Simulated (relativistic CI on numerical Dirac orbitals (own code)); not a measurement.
Og LXXI: sensitivity of the levels to the model

Base calculation: Dirac-Coulomb-Breit CI, separate exchange-only KLI orbitals for each configuration, a model potential for QED, unscaled Slater integrals.

Configurations in the expansion (outside the closed core [Ar] 3d10): 4s2 4p6 4d10 4f2, 4s2 4p6 4d9 4f3, 4s2 4p6 4d10 4f 5s, 4s2 4p5 4d10 4f3, 4s2 4p6 4d10 5s2, 4s2 4p6 4d10 4f 5p, 4s2 4p6 4d9 4f2 5s, 4s 4p6 4d10 4f3, 4s2 4p6 4d10 5s 5p, 4s2 4p6 4d9 4f 5s2, 4s2 4p6 4d10 4f 5d, 4s2 4p6 4d9 4f2 5p, 4s2 4p6 4d10 5s 5d, 4s2 4p6 4d10 5p2, 4s2 4p6 4d10 4f 5f, 4s2 4p6 4d9 4f 5s 5p. Levels of other configurations are missing.

The lowest level and the first level of each name with at least 55 % of one term (blank where a level has no safe partner in the second run):

| Level | Base (eV) | Shift (eV) |
| --- | --- | --- |
| 4s2 4p6 4d10 4f2 3H_4 | 0.000 | 0.000 |
| 4s2 4p6 4d10 4f2 3F_2 | 7.496 | -0.536 |
| 4s2 4p6 4d10 4f2 3P_0 | 26.913 | -1.195 |
| 4s2 4p6 4d10 4f2 3H_5 | 59.649 | +1.685 |
| 4s2 4p6 4d10 4f2 3F_3 | 63.932 | +1.131 |
| 4s2 4p6 4d10 4f2 1I_6 | 72.503 | +2.337 |
| 4s2 4p6 4d10 4f2 3P_1 | 78.542 | +0.398 |
| 4s2 4p6 4d10 4f2 3H_6 | 123.295 | +3.444 |
| 4s2 4p6 4d10 4f2 3F_4 | 124.808 | +2.915 |
| 4s2 4p6 4d10 4f2 1S_0 | 154.155 | +1.577 |
| 4s2 4p6 4d9 4f3 5G°_2 | 428.009 | +1.058 |

At this charge energies of transitions that change n are usually good to better than 1 %, and those within a shell (Δn = 0) to a few per cent.

Question: One thing was changed in a second run, which moved the levels as shown. Which?
A. Breit term removed
B. configuration mixing switched off
C. QED terms removed
D. P86 correlation estimate
E. only the first configuration

Answer: A. Breit term removed. The Breit term mainly narrows fine-structure intervals, so removing it widens them.

LS names give the leading component of a level, which can be under half, so a name can repeat, a term be missing and a line seem to break the LS rules.

Of two timed runs behind this, the shorter needed 1.4 s of wall time and the longer 1.7 s, on one thread (processor not recorded).
